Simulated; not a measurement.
Start from `C=N[SiH2][SiH2]O` and change one atom or group to get `O[SiH2][SiH2]O[SiH3]`.

PBE0-D4/def2-TZVP geometries, multiplicity 1. Each molecule was computed in one conformer, which needn't be the lowest.

```
                                                                                  property  `C=N[SiH2][SiH2]O`
ideal-gas entropy at 298 K and 1 bar (rigid rotor, harmonic PBE0-D4/def2-TZVP) / J/(mol·K)                 371
                                                        HOMO energy (PBE0/def2-TZVPP) / eV               -7.51
                                                     LUMO energy (ωB97M-V/def2-TZVPP) / eV                0.84
                                                       HOMO energy (B3LYP/def2-TZVPP) / eV               -7.30
                                                   HOMO–LUMO gap (ωB97M-V/def2-TZVPP) / eV               10.68
                                                         HOMO energy (PBE/def2-TZVPP) / eV               -6.12
```

(1) What does the change do to each property? (An estimate is asked.)

Answers

(1) Computed: 
```csv
property,`O[SiH2][SiH2]O[SiH3]`,shift
"ideal-gas entropy at 298 K and 1 bar (rigid rotor, harmonic PBE0-D4/def2-TZVP) / J/(mol·K)",415,44
HOMO energy (PBE0/def2-TZVPP) / eV,-7.57,-0.06
LUMO energy (ωB97M-V/def2-TZVPP) / eV,0.80,-0.04
HOMO energy (B3LYP/def2-TZVPP) / eV,-7.39,-0.09
HOMO–LUMO gap (ωB97M-V/def2-TZVPP) / eV,10.45,-0.23
HOMO energy (PBE/def2-TZVPP) / eV,-6.34,-0.22
```

With PBE0 the HOMO falls by 0.06 eV and the LUMO rises by 0.35 eV, so the gap widens by about 0.41 eV. PBE moves the HOMO by -0.22 eV and ωB97M-V by 0.17 eV. The zero-point energy changes by -2.3 kJ/mol with +3 modes. Modes under 60 cm⁻¹, often nearly free rotors, make the harmonic entropy too high.

B3LYP here is the variant with VWN-RPA as its local correlation; programs differ in this.

Positive LUMOs are unbound, so they and the gaps depend on the basis.

Wall times of runs on species here (12 to 13 atoms): PBE0-D4/def2-TZVPP single point (2 runs), 3.6 to 4.9 s each; B97M-V/def2-TZVPP single point (2 runs), 11 to 14 s each; wB97M-V/def2-TZVPP single point (2 runs), 13 to 17 s each; PBE0-D4/def2-TZVP relaxation (2 runs), 84 s to 3.7 min each; PBE0-D4/def2-TZVP vibrational analysis (2 runs), 3 to 4 min each. They ran on 4 threads of Arm Neoverse V1. The hosts were shared, and the program was a development build.
